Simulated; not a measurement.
The numbers below are computed, except where a source is named.
Ac4+, 85 electrons, occupied as [Xe] 4f14 5d9 6s2 6p5 7s1 (not the ground configuration). Code: a radial shooting solver on a logarithmic mesh with Libxc functionals. Model: scalar-relativistic Kohn-Sham, PBEsol, spin-polarised, spherical densities, point nucleus; open shells are filled with parallel spins first (spin-orbit coupling, left out, can overturn this in heavy ions).

Normalised radial functions P(r) = r R(r), r in bohr:

| r | 6p down |
|---|---|
| 0.0005641 | 0.0008 |
| 0.0007706 | 0.0013 |
| 0.001044 | 0.0021 |
| 0.001427 | 0.0035 |
| 0.001949 | 0.0058 |
| 0.002642 | 0.0094 |
| 0.003609 | 0.0154 |
| 0.004891 | 0.0246 |
| 0.006682 | 0.0390 |
| 0.009129 | 0.0602 |
| 0.01237 | 0.0883 |
| 0.0169 | 0.1232 |
| 0.02309 | 0.1561 |
| 0.03129 | 0.1687 |
| 0.04275 | 0.1343 |
| 0.05841 | 0.0290 |
| 0.07916 | -0.1228 |
| 0.1081 | -0.2310 |
| 0.1466 | -0.1546 |
| 0.2002 | 0.1222 |
| 0.2735 | 0.3289 |
| 0.3707 | 0.1444 |
| 0.5065 | -0.3210 |
| 0.6919 | -0.4729 |
| 0.9377 | -0.0034 |
| 1.281 | 0.6726 |
| 1.75 | 0.8937 |
| 2.372 | 0.5980 |
| 3.24 | 0.2150 |
| 4.392 | 0.0395 |
| 5.999 | 0.0027 |
| 8.196 | 0.0001 |

6p down: eigenvalue -56.958 eV, 4 radial nodes at r = 0.0622, 0.177, 0.410, 0.939 bohr, <r> = 1.81 bohr, 90 % of the charge inside 2.56 bohr.

Timing: the calculation behind this took 0.45 s on one thread (processor not recorded).
